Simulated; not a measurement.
Born–Oppenheimer molecular dynamics of CH₉GeN (12 atoms, charge 0, multiplicity 1). It starts at the highest image of a converged band. Of that band: Neighbouring images differ by up to 2.7 eV, so the band resolves the path poorly. A vibrational analysis at the climbing image gives one clearly imaginary mode, 681i cm⁻¹: a first-order saddle point.

Theory: UHF/def2-SVP.

```yaml
ensemble: NVE (velocity Verlet)
time_step: 0.5 fs
steps_asked: 200
starting_velocities_drawn_for: 100 K
seed: 2884
```

First frame:

```xyz
12
Properties=species:S:1:pos:R:3
Ge -0.790 1.005 -0.252
C 0.590 -0.718 1.324
H -1.485 1.739 -1.443
H -1.915 0.382 0.553
H 0.145 2.027 0.369
H 0.591 -0.696 -0.435
N 0.208 -0.289 -1.371
H 0.441 0.012 2.131
H 0.006 -1.608 1.607
H 1.650 -1.010 1.387
H 0.912 0.102 -1.979
H -0.355 -0.945 -1.891
```

What does the run give?

The run went to its last step.

- steps done: 200
- time covered: 100 fs
- mean temperature over the second half: 1916 K
- spread of the potential energy over the second half: 41.3 meV per atom
- mean potential energy of the second half above the start: -195.9 meV per atom

The conserved energy stayed within 3.3 meV per atom of its start (net change 0.88 meV per atom), so there is no drift, though single steps change it by up to 46 meV in the whole system, a sign of fast motions only just resolved. The kinetic energy rose, since the run started high on the potential surface and went downhill. It ends in pieces (CH4 + GeH5N), so much of that is their flight and rotation, not heat. A run of 0.1 ps of so small a system gives no equilibrium averages. The orbitals were unrestricted but ended closed-shell.

What happens to the structure?

Between its relaxed ends the band would form Ge1–N7, C2–H6 and break Ge1–C2, H6–N7. These pairs go: Ge1–N7 1.98 → 1.87 Å, C2–H6 1.76 → 0.91 Å, Ge1–C2 2.71 → 5.91 Å, H6–N7 1.09 → 6.55 Å. In the last frame they stand as after the step (other bonds may differ from the relaxed reactants and products). These pairs come and go: their bonding changes 16 times, last at 96 of 100 fs, so the outcome isn't settled. It ends as CH4 + GeH5N. Pairs count as bonded within 1.25 times the sum of covalent radii (0.12 Å more for H–H). This is one draw of velocities; another would differ in detail.

How do temperature and energy run in time?


```
time (fs)  T (K)  potential energy less start (eV)  conserved less start (meV/atom)
        0    100                             0.000                             0.00
        5     44                             0.072                             0.03
       10     71                             0.037                             0.03
       15    382                            -0.361                             0.29
       20    570                            -0.593                             1.17
       25    624                            -0.675                             0.21
       30   1926                            -2.394                            -2.87
       35   1475                            -1.777                             0.04
       40   2251                            -2.793                            -1.05
       45   2249                            -2.788                            -0.79
       50   1714                            -2.084                             0.13
       55   1999                            -2.472                            -1.45
       60   1282                            -1.523                             0.35
       65   1648                            -1.990                             0.88
       70   1464                            -1.759                             0.29
       75   2507                            -3.129                            -1.47
       80   1964                            -2.412                            -0.21
       85   2051                            -2.524                            -0.19
       90   2341                            -2.917                            -1.69
       95   1543                            -1.862                             0.20
      100   1827                            -2.222                             0.88
```

Run time: 6.2 min on 2 threads of Intel(R) Xeon(R) CPU @ 2.80GHz (Skylake/Cascade Lake), with other jobs on the host, peak memory 0.32 GiB.
